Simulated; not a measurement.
The numbers below are computed, except where a source is named.
All-electron atom: Zn XXVII in [He] 2s2 (the NIST ground configuration).

Code: a radial shooting solver on a logarithmic mesh with Libxc functionals. Model: Dirac Kohn-Sham, PBE, spin-unpolarised, spherical densities, point nucleus.

Energy parts (hartree):
| part | energy |
|---|---|
| total | -1092.21080 |
| kinetic | 1120.05584 |
| electron-nucleus | -2258.71444 |
| Hartree | 70.81464 |
| exchange-correlation | -24.36683 |

Orbitals (lengths in bohr, moments of r in powers of bohr; <r^-3> diverges for s and p1/2):
orbital,occ.,eigenvalue (hartree),<r>,<r^-3>
1s1/2,2,-417.6823,0.05000,-
2s1/2,2,-96.37054,0.2070,-
2p1/2,0,-93.91026,0.1752,-
2p3/2,0,-92.78472,0.1780,965.1
3s1/2,0,-41.03531,0.4785,-

The highest occupied level is 2s1/2 at -2622.4 eV. For comparison, the ionisation energy in NIST's Atomic Spectra Database is 2670 eV (semi-empirical). In exact Kohn-Sham theory the highest level is minus the ionisation energy, but local and semilocal functionals leave it too shallow, through self-interaction and a potential that decays too fast; potentials with the right tail come closer.

The calculation behind this needed 0.04 s (wall time) on one thread (processor not recorded).
